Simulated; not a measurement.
## A saddle search, step by step

C$_{2}$H$_{9}$Cl$_{3}$NSi$_{2}$, doublet, PBE-D4/def2-TZVP. Settings; a guess of the unstable mode was typed too, and convergence needs a confirmed negative curvature besides the force tolerance:

```yaml
hamiltonian: {xc: pbe, dispersion: d4}
saddle:
  f_tol: 0.02
  max_steps: 40
```

Start:

```xyz
17
angstrom
H -0.8974 -0.1332 1.1838
C -1.1650 -0.7290 -0.2205
N -0.0888 -0.2026 -1.1295
C -0.3668 1.0629 -1.5723
Si 1.2374 -1.0791 -1.2264
Si -0.2929 0.4277 2.5338
Cl 0.8134 2.2635 2.1658
Cl 1.1861 -0.9576 3.2815
Cl -1.5396 0.8567 4.0117
H -2.2136 -0.3048 -0.4194
H -1.2194 -1.7718 -0.0219
H 0.4978 1.3087 -2.3163
H -1.3159 1.2387 -1.9815
H -0.0775 1.7617 -0.6814
H 2.0312 -0.7635 -2.4811
H 2.3154 -0.4837 -0.0074
H 1.2260 -2.4299 -0.9057
```

```
step  energy less the last (meV)  largest force component (eV/Å)
   1                      1942.1                           7.191
   2                       553.6                           4.322
   3                       110.5                           1.044
   4                        27.4                           0.405
   5                         5.7                           0.237
   6                         2.3                           0.166
   7                         1.0                           0.100
   8                         0.9                           0.049
   9                         0.8                           0.033
  10                         0.7                           0.020
  11                         0.7                           0.015
  12                         0.6                           0.005
  13                         0.4                           0.012
  14                         0.3                           0.018
  15                         0.1                           0.012
  16                         0.1                           0.017
  17                         0.0                           0.001
```

Step 5, positions (Å) and forces (eV/Å):

| atom | x | y | z | Fx | Fy | Fz |
| --- | --- | --- | --- | --- | --- | --- |
| H1 | -0.897 | -0.140 | 1.217 | 0.010 | -0.011 | -0.041 |
| C2 | -1.179 | -0.728 | -0.269 | -0.096 | 0.124 | 0.021 |
| N3 | -0.164 | -0.254 | -1.093 | -0.147 | 0.009 | -0.002 |
| C4 | -0.303 | 1.122 | -1.568 | 0.118 | -0.182 | -0.087 |
| Si5 | 1.402 | -1.047 | -1.143 | 0.067 | -0.140 | -0.037 |
| Si6 | -0.233 | 0.455 | 2.600 | 0.205 | -0.043 | -0.237 |
| Cl7 | 0.794 | 2.227 | 2.179 | -0.050 | -0.113 | 0.029 |
| Cl8 | 1.156 | -0.924 | 3.318 | -0.063 | 0.084 | -0.024 |
| Cl9 | -1.587 | 0.854 | 4.099 | -0.128 | 0.040 | 0.175 |
| H10 | -2.175 | -0.301 | -0.456 | 0.119 | -0.058 | 0.051 |
| H11 | -1.152 | -1.799 | -0.047 | 0.012 | 0.022 | -0.001 |
| H12 | 0.452 | 1.330 | -2.341 | -0.029 | -0.012 | 0.023 |
| H13 | -1.301 | 1.262 | -2.015 | -0.002 | 0.034 | 0.036 |
| H14 | -0.163 | 1.841 | -0.749 | -0.052 | 0.139 | 0.067 |
| H15 | 1.986 | -0.788 | -2.494 | -0.002 | 0.015 | 0.011 |
| H16 | 2.347 | -0.540 | -0.102 | 0.019 | 0.010 | 0.023 |
| H17 | 1.147 | -2.505 | -0.923 | 0.018 | 0.080 | -0.006 |

Last step (17):

```
17
angstrom
H -0.8993 -0.1429 1.2407
C -1.1876 -0.7352 -0.2770
N -0.1741 -0.2576 -1.0957
C -0.3192 1.1129 -1.5810
Si 1.4054 -1.0355 -1.1268
Si -0.2191 0.4438 2.5900
Cl 0.8533 2.1631 2.1150
Cl 1.1314 -0.9471 3.3306
Cl -1.5459 0.9245 4.1082
H -2.1817 -0.3082 -0.4449
H -1.1522 -1.8029 -0.0453
H 0.4518 1.3288 -2.3327
H -1.3073 1.2385 -2.0526
H -0.2253 1.8500 -0.7651
H 2.0326 -0.6859 -2.4359
H 2.3039 -0.5799 -0.0192
H 1.1637 -2.5019 -0.9952
```

The run took 2.1 min on 11 CPU threads of an AMD EPYC 7R13 and one NVIDIA H100 (shared host), with 1.1 GiB of host memory at its peak.
